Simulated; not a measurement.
# A basis-limit estimate, worked out

An elementary step of CH6ClNOSi, singlet (CH₆ClNOSi ([CH3][O][SiH]([NH2])[Cl]) → CH₃ClOSi ([Cl][SiH]1[CH2][O]1) + NH₃ (still joined by a long Si–N bond); Si–N, C–H broken or loosened, Si–C, N–H formed or tightened). “Start” and “end” are the PBE0-D4/def2-TZVP structures reached by relaxing down either side of its saddle point, with the molecules still in contact.

Program: an electronic-structure code. Basis: def2-TZVPP and def2-QZVPP. Cores are frozen in the correlated methods.

Energies in eV:

| quantity | end | start |
| --- | --- | --- |
| Hartree–Fock, triple zeta (X = 3) | -25013.77371 | -25016.50239 |
| Hartree–Fock, quadruple zeta (X = 4) | -25014.60281 | -25017.34190 |
| MP2 correlation, X = 3 | -25.92580 | -25.37926 |
| MP2 correlation, X = 4 | -27.98854 | -27.43930 |
| CCSD(T) correlation, X = 3 | -28.17971 | -27.65187 |

(1) Work out the step energy at the basis limit: extrapolate Hartree–Fock as E(X) = E∞ + A exp(−7.88 √X) and the MP2 correlation as E(X) = E∞ + B X^−2.97 (the exponents that Neese and Valeev fitted for def2-TZVPP and QZVPP), then add CCSD(T) − MP2 in triple zeta.

The T1 diagnostic stays at or below 0.012.

## Answers

(1) Each step is linear, so take the differences first (end − start): Hartree–Fock 2.72868 (X = 3) and 2.73909 (X = 4); MP2 correlation -0.54654 and -0.54924; CCSD(T) correlation -0.52784.
Two points give E∞ = E(4) + w [E(4) − E(3)], with w = 1/(exp(7.88 (2 − √3)) − 1) = 0.1377 for Hartree–Fock and w = 1/((4/3)^2.97 − 1) = 0.7407 for the correlation.
Hartree–Fock: 2.73909 + 0.1377 × 0.01041 = 2.7405 eV.
MP2 correlation: -0.54924 + 0.7407 × (-0.00270) = -0.5512 eV.
CCSD(T) − MP2: -0.52784 − (-0.54654) = 0.0187 eV.
Sum: 2.7405 + (-0.5512) + 0.0187 = 2.2080 eV, or 50.92 kcal/mol. Plain CCSD(T) in triple zeta gives 2.2008 eV, so the larger basis shifts the result by 0.0072 eV.

Labels in which every atom is bracketed show which atoms are joined, not bond orders.

For scale, one of the runs: CCSD(T)/def2-TZVPP, 261 basis functions, launched by `dft run in.yaml --threads 8 --pin off --events-out ev --progress --plain --max-ram 19148MiB`. Hardware: 8 CPU threads of an Arm Neoverse V1, shared host. Wall time 110 s; peak host memory 6.2 GiB.
